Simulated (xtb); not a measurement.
xtb input:

```bash
xtb mol.xyz --gfn 1 --sp --chrg 0 --uhf 5
```
mol.xyz:
```
2

W     -0.00000000    -0.00000000    -0.78549524
Br     0.00000000     0.00000000     1.66076136
```

Predict the final energy.

-5.93527 Eh (GFN1-xTB).
